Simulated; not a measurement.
Species: the thallium ion Tl10+. Configuration: [Kr] 4d10 4f14 5s2 5p(1/2: 1, 3/2: 4) 5d(3/2: 4, 5/2: 0) (not the ground configuration). Calculated with a radial shooting solver on a logarithmic mesh with Libxc functionals: Dirac Kohn-Sham, relativistic LDA (MacDonald-Vosko exchange, VWN5 correlation), spin-unpolarised, spherical densities, finite nucleus; Fermi nuclear charge, rms radius 5.4759 fm.

Unscreened Slater integrals over Kohn-Sham orbitals (cm^-1). Large and small components are both included. Empty in this configuration: 5d5/2.

\begin{tabular}{lr}
integral & value \\ \hline
F0(5d3/2,5d3/2) & 178260 \\
F2(5d3/2,5d3/2) & 95696 \\
F0(5d3/2,5p3/2) & 189230 \\
F2(5d3/2,5p3/2) & 100490 \\
G1(5d3/2,5p3/2) & 126360 \\
G3(5d3/2,5p3/2) & 79916 \\
F0(5d3/2,5p1/2) & 194810 \\
G1(5d3/2,5p1/2) & 120500 \\
F0(5d3/2,4f7/2) & 223610 \\
F2(5d3/2,4f7/2) & 62222 \\
G3(5d3/2,4f7/2) & 20054 \\
G5(5d3/2,4f7/2) & 16390 \\
F0(5d3/2,5d5/2) & 176410 \\
F2(5d3/2,5d5/2) & 94696 \\
G2(5d3/2,5d5/2) & 94544 \\
G4(5d3/2,5d5/2) & 64585 \\
F0(5p3/2,5p3/2) & 203180 \\
F2(5p3/2,5p3/2) & 110390 \\
F0(5p3/2,5p1/2) & 210610 \\
G2(5p3/2,5p1/2) & 111110 \\
F0(5p3/2,4f7/2) & 249210 \\
F2(5p3/2,4f7/2) & 78507 \\
G2(5p3/2,4f7/2) & 27319 \\
G4(5p3/2,4f7/2) & 24092 \\
F0(5p3/2,5d5/2) & 186900 \\
F2(5p3/2,5d5/2) & 98656 \\
G1(5p3/2,5d5/2) & 122890 \\
G3(5p3/2,5d5/2) & 77716 \\
F0(5p1/2,5p1/2) & 219380 \\
F0(5p1/2,4f7/2) & 265790 \\
G4(5p1/2,4f7/2) & 29918 \\
F0(5p1/2,5d5/2) & 192190 \\
G3(5p1/2,5d5/2) & 72984 \\
F0(4f7/2,4f7/2) & 430020 \\
F2(4f7/2,4f7/2) & 216200 \\
F4(4f7/2,4f7/2) & 138260 \\
F6(4f7/2,4f7/2) & 100250 \\
F0(4f7/2,5d5/2) & 219650 \\
F2(4f7/2,5d5/2) & 59932 \\
F4(4f7/2,5d5/2) & 29430 \\
G1(4f7/2,5d5/2) & 18967 \\
G3(4f7/2,5d5/2) & 19057 \\
G5(4f7/2,5d5/2) & 15623 \\
F0(5d5/2,5d5/2) & 174640 \\
F2(5d5/2,5d5/2) & 93844 \\
F4(5d5/2,5d5/2) & 64114 \\
\end{tabular}

The calculation behind this took 0.22 s of wall time on one thread (processor not recorded).
